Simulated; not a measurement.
Neutral roentgenium, 111 electrons, occupied as [Rn] 5f14 6d10 7s0.75 7p0.25 (fractional occupations, a model configuration). All-electron calculation, scalar-relativistic Kohn-Sham, MS2 meta-GGA, spin-polarised, spherical densities, finite nucleus; open shells are filled with parallel spins first (spin-orbit coupling, left out, can overturn this in heavy ions); meta-GGA in the generalised Kohn-Sham scheme; Fermi nuclear charge, rms radius 6.05 fm (estimated from 0.836 A^(1/3) + 0.57 fm). Program: a radial shooting solver on a logarithmic mesh with Libxc functionals.

Unscreened Slater integrals over Kohn-Sham orbitals (eV). They are taken over the spin-up orbitals.

| integral | value |
|---|---|
| F0(7p,7p) | 5.1415 |
| F2(7p,7p) | 2.5911 |
| F0(7p,6d) | 6.6515 |
| F2(7p,6d) | 1.9225 |
| G1(7p,6d) | 1.0556 |
| G3(7p,6d) | 0.75207 |
| F0(7p,7s) | 6.3895 |
| G1(7p,7s) | 2.6435 |
| F0(7p,6p) | 6.8527 |
| F2(7p,6p) | 1.1317 |
| G0(7p,6p) | 0.14864 |
| G2(7p,6p) | 0.20355 |
| F0(6d,6d) | 13.331 |
| F2(6d,6d) | 6.9135 |
| F4(6d,6d) | 4.5674 |
| F0(6d,7s) | 10.844 |
| G2(6d,7s) | 3.9116 |
| F0(6d,6p) | 15.729 |
| F2(6d,6p) | 7.4425 |
| G1(6d,6p) | 8.1866 |
| G3(6d,6p) | 5.1334 |
| F0(7s,7s) | 9.6067 |
| F0(7s,6p) | 11.826 |
| G1(7s,6p) | 1.2577 |
| F0(6p,6p) | 20.394 |
| F2(6p,6p) | 11.175 |

Derived for the open shells (J is the average intra-shell exchange parameter used in DFT+U). 7p: J = F2/5 = 0.5182 eV.

The calculation behind this took 0.34 s on one thread of Arm Neoverse V2. The host was shared, so the time is rough.
